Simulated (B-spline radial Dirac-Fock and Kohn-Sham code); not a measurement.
**Ionisation of each subshell: Cm⁴⁷⁺**

System: Cm⁴⁷⁺, configuration [Kr] 4d10 4f3; nuclear rms radius 5.8153 fm (A = 247).

Level of theory: multi-electron Dirac-Fock with separately optimised hole states, Breit and Lamb-shift corrections added in first order; a radial B-spline solver. Correlation and solid-state effects are left out. Energies are counted from the vacuum level.

All terms are in eV, carry their sign (relaxation lowers the binding energy) and add up to the binding energy; ⟨r⟩ is the mean radius of the orbital in the initial state.

```
  subshell  −ε (Koopmans)  relaxation    Breit  self-energy  vacuum polarisation  binding energy  ⟨r⟩ (bohr)
    K (1s)       131344.6      -79.39  -558.16      -406.88               108.33        130408.5       0.013
   L1 (2s)        26863.2      -36.50   -72.12       -68.58                17.73               ?       0.053
L2 (2p1/2)        25991.2      -42.50  -118.68        -7.56                 2.45         25824.9       0.043
L3 (2p3/2)        21246.3      -35.72   -61.89        -6.43                -0.50         21141.8       0.053
   M1 (3s)         8517.3      -12.47   -15.47       -16.36                 4.24          8477.2       0.137
M2 (3p1/2)         8123.8      -13.82   -25.28        -2.28                 0.66          8083.1       0.129
M3 (3p3/2)         6992.3      -11.24   -12.72        -1.82                -0.15          6966.4       0.147
M4 (3d3/2)         6385.6      -14.06   -11.25         0.93                -0.17          6361.0       0.127
M5 (3d5/2)         6163.1      -13.15    -7.70         0.38                -0.16          6142.5       0.132
   N1 (4s)         3631.2       -2.34    -4.66        -4.99                 1.30          3620.5       0.285
N2 (4p1/2)         3450.0       -2.53    -7.42        -0.68                 0.21          3439.6       0.281
N3 (4p3/2)         3104.0       -1.94    -3.60        -0.56                -0.05          3097.9       0.310
N4 (4d3/2)         2819.2       -2.22    -3.02         0.26                -0.05          2814.2       0.300
N5 (4d5/2)         2752.5       -2.01    -1.98         0.10                -0.05          2748.5       0.308
 N6,7 (4f)         2416.4       -2.51    -0.56         0.21                -0.04          2413.5       0.284
```

Q: Which binding energy belongs in the row of L1 (2s)?

A: 26703.8 eV, the sum of the terms in that row (to rounding).

For the deepest level, K (1s), the Breit terms make up -0.428 % of the binding energy, QED -0.229 % and orbital relaxation -0.061 %.

Going to the tabulated ground configuration of the next ion removes an electron from N6,7 (4f), computed at 2413.5 eV. NIST lists 2410 ± 120 eV as the ionisation energy of this species (theoretical), -3.52 eV from the computed value, within the stated uncertainty.
